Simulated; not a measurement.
Values are calculated unless marked as measured or tabulated.
Pu4+, configuration [Rn] 5f4 (the NIST ground configuration).

Level of theory: Dirac Kohn-Sham, PBE, spin-unpolarised, spherical densities, finite nucleus; open shells are shared between the two j in proportion to 2j + 1; Fermi nuclear charge, rms radius 5.8948 fm (a radial shooting solver on a logarithmic mesh with Libxc functionals).

Energy parts (eV):
| part | energy |
|---|---|
| total | -807277.60 |
| kinetic | 998759.99 |
| electron-nucleus | -2088976.32 |
| Hartree | 296452.83 |
| exchange-correlation | -13514.11 |

Orbitals (lengths in bohr, moments of r in powers of bohr; <r^-3> diverges for s and p1/2; r(max) is where P^2 peaks):
orbital     occ.  eigenvalue (eV)   <1/r>    r(max)  <r^-3>
1s1/2          2        -121912.6   127.3  0.007818       -
2s1/2          2        -22991.89   32.34   0.04700       -
2p1/2          2        -22215.06   32.34   0.03331       -
2p3/2          4        -17954.37   23.36   0.04250   38220
3s1/2          2        -5876.369   11.75    0.1328       -
3p1/2          2        -5516.615   11.66    0.1227       -
3p3/2          4        -4529.389   9.287    0.1409    9569
3d3/2          4        -3953.894   9.191    0.1082    1707
3d5/2          6        -3755.948   8.722    0.1130    1297
4s1/2          2        -1547.581   5.039    0.2951       -
4p1/2          2        -1383.176   4.933    0.2907       -
4p3/2          4        -1122.968   4.117    0.3258    2555
4d3/2          4        -859.8072   3.939    0.3132   429.5
4d5/2          6        -812.2567   3.774    0.3232   317.3
4f5/2          6        -466.1069   3.516    0.2735   79.41
4f7/2          8        -453.4804   3.454    0.2778   74.11
5s1/2          2        -379.2947   2.252    0.6097       -
5p1/2          2        -314.1584   2.143    0.6257       -
5p3/2          4        -250.7915   1.839    0.6975   620.2
5d3/2          4        -154.7256   1.621    0.7489   87.44
5d5/2          6        -145.2179   1.559    0.7720   63.71
5f5/2    1.71429         -43.5267   1.077    0.9591   8.189
5f7/2    2.28571         -42.2863   1.054    0.9766   7.497
6s1/2          2         -89.0936  0.9684     1.281       -
6p1/2          2         -69.3208  0.8707     1.386       -
6p3/2          4         -57.8991  0.7516     1.565   109.2

The highest occupied level is 5f7/2 at -42.286 eV. The electron density at the nucleus is 7.245e+06 e/bohr^3. The density falls to 0.001 e/bohr^3 at r = 3.37 bohr. For comparison, the ionisation energy in NIST's Atomic Spectra Database is 49 eV (theoretical). In exact Kohn-Sham theory the highest level is minus the ionisation energy, but local and semilocal functionals leave it too shallow, through self-interaction and a potential that decays too fast; potentials with the right tail come closer. Summed over all electrons, <r^2> = 46.89 bohr^2, which gives a Langevin (diamagnetic) susceptibility term of -37.1 x 10^-6 cm^3/mol.

Beside tabulated values, note that spin-unpolarised runs miss the spin-polarisation part of the exchange energy of open shells.

Timing: the run behind this took 0.18 s of wall time on one thread (processor not recorded).
